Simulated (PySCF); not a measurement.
Positional isomers: silole formyl+trifluoromethyl. Isolated molecules, 0 K electronic values unless said otherwise. One relaxed conformer stands for each flexible species; it need not be the lowest. Strings in code marks are SMILES.

The four lowest singlet excitations (Tamm–Dancoff). Computed with B3LYP-D3(BJ)/def2-TZVP // B3LYP-D3(BJ)/def2-SVP in PySCF. B3LYP has the VWN-RPA correlation part, as in Gaussian. Excitations are Tamm–Dancoff values on a coarser integration grid. The basis has no diffuse functions, so Rydberg states are missing or too high.

```csv
state,energy (eV),wavelength (nm),oscillator strength
S1,3.16,392,0.000
S2,4.17,297,0.030
S3,4.93,252,0.000
S4,5.29,234,0.000
```

Question: Name which member gives these states.
A) `O=C[Si@@H]1C=CC(C(F)(F)F)=C1` (O–C–Si–C torsion 129°)
B) `O=C[Si@@H]1C=CC=C1C(F)(F)F` (O–C–Si–C torsion 113°)
C) `O=CC1=CC(C(F)(F)F)=C[SiH2]1` (O–C–C–Si torsion 0°)
D) `O=CC1=C[SiH2]C=C1C(F)(F)F` (O–C–C–C torsion 0°)

Answer: D, `O=CC1=C[SiH2]C=C1C(F)(F)F` (O–C–C–C torsion 0°)
